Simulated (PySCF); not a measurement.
**At: ionisation energy**

At [Xe] 4f14 5d10 6s2 6p5 [6p1/2^2 6p3/2^3, M_J = 3/2] → At+ [Xe] 4f14 5d10 6s2 6p4 [6p1/2^2 6p3/2^2, M_J = 2], as a difference of total energies. Computed with PySCF 2.14 in x2c-TZVPall-2c (11s11p9d3f, 110 functions), with the two-component X2C-1e Hamiltonian. Correlated levels: [Kr] 4d10 4f14 frozen; the 24 highest virtual spinors dropped. "Screened" scales the spin-orbit matrix elements by Boettger's factors to mimic the two-electron term; Breit and QED terms are absent.

| method | ionisation energy (eV) | error (eV) |
| --- | --- | --- |
| GHF (spin-free) | 8.965 | -0.353 |
| GMP2 (spin-free) | 9.783 | +0.465 |
| GHF (screened spin-orbit) | 8.258 | -1.060 |
| GMP2 (screened spin-orbit) | 9.094 | -0.224 |

Reference: 9.318 eV (measured; NIST Atomic Spectra Database, ionization energies).

The spin-free rows relax to the high-spin LS determinant and lack the spin-orbit shift.

Errors of the correlated levels include the incompleteness of this basis and the frozen core.

The labels give the starting determinants; with spin-orbit coupling the two ends relaxed to ⟨J²⟩ = 3.76, ⟨L²⟩ = 2.29, ⟨S²⟩ = 1.03 and ⟨J²⟩ = 6.03, ⟨L²⟩ = 3.07, ⟨S²⟩ = 1.84.
